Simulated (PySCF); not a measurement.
# Mayer bond orders and bond lengths

Species: InMe2(acac), C₇H₁₃InO₂.
Geometry (PBE0-D3(BJ)/def2-SVP, Å), atoms numbered from 1 in this order:
```xyz
23
C7H13InO2 angstrom
In     1.3650   -0.1089    1.1584
C      0.7185    0.1700    3.1881
H      0.1582    1.1139    3.2560
H      1.5632    0.2047    3.8902
H      0.0507   -0.6566    3.4711
C      3.1689   -0.4538    0.0447
H      2.9042   -0.7798   -0.9715
H      3.7962   -1.2243    0.5150
H      3.7500    0.4777   -0.0239
O      0.3282    1.4325    0.0069
C     -0.6457    1.2948   -0.7913
C     -1.1079    2.5635   -1.4547
C     -1.3097    0.0919   -1.0946
C     -1.0251   -1.1790   -0.5609
C     -1.8555   -2.3523   -1.0045
O     -0.1179   -1.4534    0.2793
H     -1.9498    2.4090   -2.1407
H     -1.3974    3.2868   -0.6769
H     -0.2634    3.0082   -2.0030
H     -2.1305    0.1510   -1.8089
H     -2.6545   -2.0747   -1.7029
H     -2.2922   -2.8364   -0.1178
H     -1.1962   -3.0951   -1.4797
```

Bond orders from the PBE0/pcSseg-1 (def2-TZVP on In) density (PySCF). Geometry: PBE0-D3(BJ)/def2-SVP, one conformer, isolated molecule. Atoms past krypton carry effective core potentials; spin–orbit coupling is left out.

**Question.** Give the Mayer order of every bond between heavy atoms, beside its length.

**Answer.** 
| bond | length (Å) | Mayer order |
| --- | --- | --- |
| In1–C2 | 2.148 | 0.977 |
| In1–C6 | 2.148 | 0.980 |
| In1–O10 | 2.186 | 0.380 |
| In1–O16 | 2.186 | 0.380 |
| O10–C11 | 1.267 | 1.444 |
| C11–C12 | 1.504 | 1.051 |
| C11–C13 | 1.407 | 1.312 |
| C13–C14 | 1.407 | 1.312 |
| C14–C15 | 1.504 | 1.051 |
| C14–O16 | 1.267 | 1.444 |

By pair of heavy elements: C–In: all 2 within 0.02 of one another (0.977 to 0.980). In–O: all 2 within 0.02 of one another (0.380 to 0.380). C–O: all 2 within 0.02 of one another (1.444 to 1.444). C–C: lowest C11–C12 and C14–C15 (1.051, 1.504 Å), highest C11–C13 and C13–C14 (1.312, 1.407 Å). Bonds named together lie within 0.004.

**Question.** And the bonds to hydrogen?

**Answer.** C–H: 0.93 to 0.96 (13 bonds).

**Question.** Sum the orders of all bonds at each heavy atom with more than one neighbour.

**Answer.** In1 2.717, C2 3.788, C6 3.789, O10 1.824, C11 3.807, C12 3.890, C13 3.566, C14 3.807, C15 3.890, O16 1.824. Orders between atoms that aren't bonded are not in these sums.

Mayer orders depend on the basis set.

Timing: the PBE0/pcSseg-1 In:def2-TZVP NMR shielding run behind this (23 atoms in its input) took 94 s (wall time) on one thread of Arm Neoverse V1, with a peak memory of 1.5 GiB. The host was shared with other jobs.
